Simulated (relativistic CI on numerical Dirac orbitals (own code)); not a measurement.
**Forbidden transitions in At53+**

Method of calculation: Dirac-Coulomb-Breit CI, orbitals from a KLI potential per configuration, model QED (radiative potential, 1s self-energy scaled to tabulated hydrogen-like ionisation energies), unscaled Slater integrals (own radial code, finite nucleus).

Configuration list (outside the closed core [Ar] 3d10): 4s²4p², 4s4p³, 4s²4p4d, 4p⁴, 4s²4d², 4s²4p4f, 4s4p²4d, 4s²4f², 4s4p²4f, 4p²4d², 4s²4d4f, 4p³4d, 4s4p4d², 4p²4f², 4p³4f, 4s4p4d4f, 4s4p4f², 4p²4d4f, 4s²4d5s, 4s²4p5s, 4s²4f5s, 4p³5s, 4s²4p5p, 4s4p4d5s, 4s²4p5d, 4s4p²5s, 4s4p4f5s, 4p²4d5s, 4s²4p5f, 4s4p²5p, 4s²4p5g, 4p²4f5s, 4s4p²5d, 4s²5s², 4s4p²5f, 4s²4p6s. Levels of other configurations are missing.

| λ vac (Å) | Lower | Upper | Type | A (s⁻¹) | E lower (10³ cm⁻¹) | E upper (10³ cm⁻¹) |
| --- | --- | --- | --- | --- | --- | --- |
| 56.925 | 4s²4p² ³P1 [2] | 4s²4p² ¹S0 [9] | M1 | 8.66e+07 | 1588.5 | 3345.1 |
| 58.353 | 4s²4p² ¹D2 [3] | 4s²4p² ¹S0 [9] | E2 | 9.34e+06 | 1631.4 | 3345.1 |
| 60.091 | 4s²4p² ³P1 [2] | 4s²4p² ³P2 [7] | M1 | 3.83e+07 | 1588.5 | 3252.6 |
| 61.295 | 4s²4p² ³P0 [1] | 4s²4p² ¹D2 [3] | E2 | 2.87e+06 | 0.0 | 1631.4 |
| 61.684 | 4s²4p² ¹D2 [3] | 4s²4p² ³P2 [7] | E2 | 5.17e+06 | 1631.4 | 3252.6 |
| 61.684 | 4s²4p² ¹D2 [3] | 4s²4p² ³P2 [7] | M1 | 3.75e+07 | 1631.4 | 3252.6 |
| 62.954 | 4s²4p² ³P0 [1] | 4s²4p² ³P1 [2] | M1 | 4.74e+07 | 0.0 | 1588.5 |
| 64.483 | 4s²4p4d ³P°2 [10] | 4s²4p4d ³F°4 [26] | E2 | 1.73e+06 | 3580.8 | 5131.6 |
| 64.834 | 4s²4p4d ³F°3 [11] | 4s²4p4d ³F°4 [26] | M1 | 3.66e+07 | 3589.2 | 5131.6 |

Terms are leading LS components. Brackets give the number of a level in order of energy, since labels repeat. The list gives strong lines, with weight on those to low levels, among the lowest 400 of 1751 levels, so that lines to higher ones, which can be the strongest, are missing. Levels whose partners in the same complex of configurations lie outside the list can be far off, and so can their lines. Rates are taken at the computed energies, electric ones in the length gauge.

At this charge energies of transitions that change n are usually good to better than 1 %, and those within a shell (Δn = 0) to a few per cent.

LS names give the leading component of a level, which can be under half, so a name can repeat, a term be missing and a line seem to break the LS rules.

Timing: the calculation behind this needed 3.2 s on one thread (processor not recorded).
